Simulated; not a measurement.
Reactions of `CBO[SiH](O)F`.

Gas-phase electronic energies from the program, PBE0-D4/def2-TZVP geometries. CCSD(T)/CBS is the MP2 limit (def2-TZVPP, def2-QZVPP) plus CCSD(T) − MP2 in def2-TZVPP, frozen cores. This one scheme is used for every species. Elements past krypton have def2 core potentials. For I, Te outer-core shells are correlated without core-valence functions, which leaves a few kJ/mol of doubt a bond. One conformer a species, not always the lowest.

(1) Order these by ΔE at CCSD(T)/CBS, lowest first. (An estimate is asked.)
A. `CBO[SiH](O)F` + CH₃OH → `CBOC` + `O[SiH](O)F`
B. `CBO[SiH](O)F` + `CC[SiH2]I` → `O[SiH](F)[SiH2]I` + `CBOCC`
C. `CBO[SiH](O)F` + `CB(C)[SiH3]` → `CBB(C)[SiH3]` + `CO[SiH](O)F`
D. `CBO[SiH](O)F` + `CN[SiH3]` → `CN(C)[SiH3]` + `BO[SiH](O)F`
E. `CBO[SiH](O)F` + `C[Te]C` → `CB[Te]C` + `CO[SiH](O)F`
F. `CBO[SiH](O)F` + CH₃SH → `O[SiH](F)CS` + `CBO`

Largest T1 diagnostic: 0.013, for `CB[Te]C`.

Answers

(1) A (-0.14 eV), D (+0.88 eV), F (+1.14 eV), E (+1.29 eV), B (+2.04 eV), C (+2.56 eV).

Wall times of runs on species here: CCSD(T)/def2-TZVPP single point (18 runs), 1.4 s to 17 min each. They ran on 2 to 4 threads of various AMD EPYC, Arm Neoverse and Intel Xeon processors (where recorded), plus one NVIDIA H100 GPU for one of the runs. Some shared hosts and GPUs; development build.
